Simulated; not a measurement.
A set of 12 reactions (substitution), with CCSD(T)/CBS values in kJ/mol:

```json
{"reaction": "`CC(C)CS` + `[OH][Mg][O][SiH3]` → `C[O][Mg][O][SiH3]` + `CCCS`", "ΔE": "65.6"}
{"reaction": "`FC(F)F` + CH₃OH → `COC(F)F` + H–F", "ΔE": "-16.8"}
{"reaction": "`NC[SiH2]S` + `C#CNC` → `C#CN(C)CN` + `[SiH3]S`", "ΔE": "23.0"}
{"reaction": "`C=C(C)C(O)=S` + H₂S → `OC(=S)S` + `C=CC`", "ΔE": "30.9"}
{"reaction": "`CCc1ncc[nH]1` + `OB(O)O` → `CCOB(O)O` + `c1c[nH]cn1`", "ΔE": "62.5"}
{"reaction": "`CBSCC` + `O=CO` → `CCOC=O` + `CBS`", "ΔE": "25.3"}
{"reaction": "`BCC(C)C` + `[SiH3]CS` → `BCSC[SiH3]` + `CCC`", "ΔE": "6.0"}
{"reaction": "`F[SiH2][CH2][SnH2][F]` + H₂S → `F[SiH2]CS` + `[F][SnH3]`", "ΔE": "67.0"}
{"reaction": "`BCOC#N` + `OBO` → `N#COBO` + `BCO`", "ΔE": "30.4"}
{"reaction": "`COC(=N)O` + `CB(O)[SeH]` → `COB(C)[SeH]` + `N=C(O)O`", "ΔE": "5.0"}
{"reaction": "`CCC(C)S` + CH₃SH → `CSC(C)S` + `CC`", "ΔE": "6.6"}
{"reaction": "`CC=C=S` + `C=N` → `C=NC` + `C=C=S`", "ΔE": "19.6"}
```

Computed with an electronic-structure code on PBE0-D4/def2-TZVP structures; ΔE is electronic, products minus reactants. CBS: MP2 limit from def2 TZ/QZ plus the TZ coupled-cluster correction, frozen cores. This one scheme is used for every species. DFT in def2-TZVPP. B3LYP here is the variant with VWN-RPA as its local correlation; programs differ in this. Elements past krypton have def2 core potentials. For Mg, Se, Sn outer-core shells are correlated without core-valence functions, which leaves a few kJ/mol of doubt a bond. Scalar relativity is left out up to krypton. One conformer a species, not always the lowest. Close contacts that the SMILES don't draw, and that count in the energies: O···B 1.68 Å in `BCO`.

**Question.** Give the mean, mean absolute and largest difference (level minus CCSD(T)/CBS, kJ/mol) for: PBE-D4, B3LYP-D4, ωB97X-V, B2PLYP, PBE, r2SCAN, PBE0, HF/def2-TZVPP, MP2/def2-TZVPP, HF/def2-QZVPP, MP2/def2-QZVPP, SCS-MP2/def2-QZVPP, HF/CBS(def2), CCSD/CBS(def2). (Estimate.)

**Answer.** Computed: 
```
             level  mean  mean absolute  largest
            PBE-D4  -4.0            5.7    -13.7
          B3LYP-D4  -3.2            5.5    -11.9
           ωB97X-V  -2.2            4.0    -11.3
            B2PLYP  -2.5            4.7     -9.0
               PBE  -4.6            7.3    -15.1
            r2SCAN  -3.1            4.8    -10.3
              PBE0  -2.6            5.0    -13.7
     HF/def2-TZVPP  -1.1           10.4     30.3
    MP2/def2-TZVPP   0.6            2.6      6.6
     HF/def2-QZVPP  -1.1           10.5     30.7
    MP2/def2-QZVPP   0.8            2.8      6.9
SCS-MP2/def2-QZVPP  -0.4            1.3     -2.6
      HF/CBS(def2)  -1.1           10.5     30.7
    CCSD/CBS(def2)   0.5            1.5      4.6
```

The largest T1 diagnostic in the set is 0.017, for `C=C=S` (customary mark 0.02).

CCSD(T)/CBS is a level of theory with its own doubt, and the functionals carry their triple-zeta basis error, so these figures describe this set and don't rank the functionals.

Wall times of runs on species here (2 to 16 atoms): PBE-D4/def2-TZVPP single point (47 runs), 0.2 to 24 s each on 2 to 4 threads, plus one NVIDIA H100 GPU for 3 of the runs; B3LYP-D4/def2-TZVPP single point (47 runs), 0.25 to 11 s each on 2 to 4 threads, plus one NVIDIA H100 GPU for 3 of the runs; wB97X-V/def2-TZVPP single point (47 runs), 0.4 to 17 s each on 2 to 4 threads, plus one NVIDIA H100 GPU for 3 of the runs; PBE0-D4/def2-TZVP relaxation (47 runs), 0.6 to 54 s each on 2 to 4 threads, plus one NVIDIA H100 GPU for 5 of the runs; CCSD(T)/def2-QZVPP single point (12 runs), 0.75 s to 8 min each on 2 to 4 threads, plus one NVIDIA H100 GPU for 3 of the runs; PBE0-D4/def2-TZVP vibrational analysis (33 runs), 1.2 s to 4.3 min each on 2 to 4 threads, plus one NVIDIA H100 GPU for 2 of the runs. They ran on various AMD EPYC, Arm Neoverse and Intel Xeon processors (where recorded). Some hosts and some GPUs were shared with other jobs. The program was a development build.
